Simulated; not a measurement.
Reactions of `[OH][Al]([F])[Br]`.

Gas-phase electronic energies from the program, PBE0-D4/def2-TZVP geometries. CCSD(T)/CBS is the MP2 limit (def2-TZVPP, def2-QZVPP) plus CCSD(T) − MP2 in def2-TZVPP, frozen cores. This one scheme is used for every species, atoms too. Functionals use def2-TZVPP. Open shells (•) are unrestricted, without spin–orbit coupling. Spin–orbit coupling would lower the free atoms: a little for Al, F, O; clearly for Br. For Br outer-core shells are correlated without core-valence functions, so the limit isn't a true one: a few kJ/mol of doubt a bond, and 10 to 20 or more in all where bonds break to atoms. Scalar relativity is left out up to krypton. One conformer a species, not always the lowest.

```json
{"reaction": "`[OH][Al]([F])[Br]` → Al• + Br• + F• + H• + O•", "CCSD(T)/CBS(def2) (eV)": "?"}
{"reaction": "`[OH][Al]([F])[Br]` + CH₃OH → `C[O][Al]([F])[Br]` + H₂O", "CCSD(T)/CBS(def2) (eV)": "?"}
{"reaction": "`[OH][Al]([F])[Br]` + HCl → `[OH][Al]([Cl])[Br]` + H–F", "CCSD(T)/CBS(def2) (eV)": "0.19"}
{"reaction": "`[OH][Al]([F])[Br]` + CH₃OH → `C[O][Al]([OH])[Br]` + H–F", "CCSD(T)/CBS(def2) (eV)": "0.47"}
{"reaction": "`[OH][Al]([F])[Br]` → `[F][Al][Br]`• + `[OH]`•", "CCSD(T)/CBS(def2) (eV)": "5.71"}
{"reaction": "`[OH][Al]([F])[Br]` + H₂S → `[OH][Al]([F])[SH]` + HBr", "CCSD(T)/CBS(def2) (eV)": "0.50"}
{"reaction": "`[OH][Al]([F])[Br]` + H–F → `[OH][Al]([F])[F]` + HBr", "CCSD(T)/CBS(def2) (eV)": "-0.19"}
{"reaction": "`[OH][Al]([F])[Br]` + HBr → `[OH][Al]([Br])[Br]` + H–F", "CCSD(T)/CBS(def2) (eV)": "?"}
{"reaction": "`[OH][Al]([F])[Br]` → `[OH][Al][Br]`• + F•", "CCSD(T)/CBS(def2) (eV)": "6.89"}
{"reaction": "`[OH][Al]([F])[Br]` + H–F → `[F][Al]([F])[Br]` + H₂O", "CCSD(T)/CBS(def2) (eV)": "-0.43"}
```

**Question.** Fill in the missing values. (Best estimate.)

**Answer.** The calculation gave: `[OH][Al]([F])[Br]` → Al• + Br• + F• + H• + O•: +19.94 eV; `[OH][Al]([F])[Br]` + CH₃OH → `C[O][Al]([F])[Br]` + H₂O: 0.00 eV; `[OH][Al]([F])[Br]` + HBr → `[OH][Al]([Br])[Br]` + H–F: +0.18 eV.

Largest T1 diagnostic: 0.018, for Al•.

Wall-clock times of runs on species here (2 to 9 atoms): PBE0-D4/def2-TZVPP single point (17 runs), 0.15 to 6 s each on 2 to 4 threads; CCSD(T)/def2-TZVPP single point (17 runs), 0.25 s to 2.9 min each on 2 to 4 threads, plus one NVIDIA H100 GPU for 2 of the runs; PBE0-D4/def2-TZVP relaxation (17 runs), 0.6 to 72 s each on 2 to 4 threads; PBE0-D4/def2-TZVP vibrational analysis (17 runs), 0.8 s to 2.7 min each on 2 to 4 threads. They ran on various AMD EPYC, Arm Neoverse and Intel Xeon processors (where recorded). Some hosts and some GPUs were shared, so the times are rough. The program was a development build.
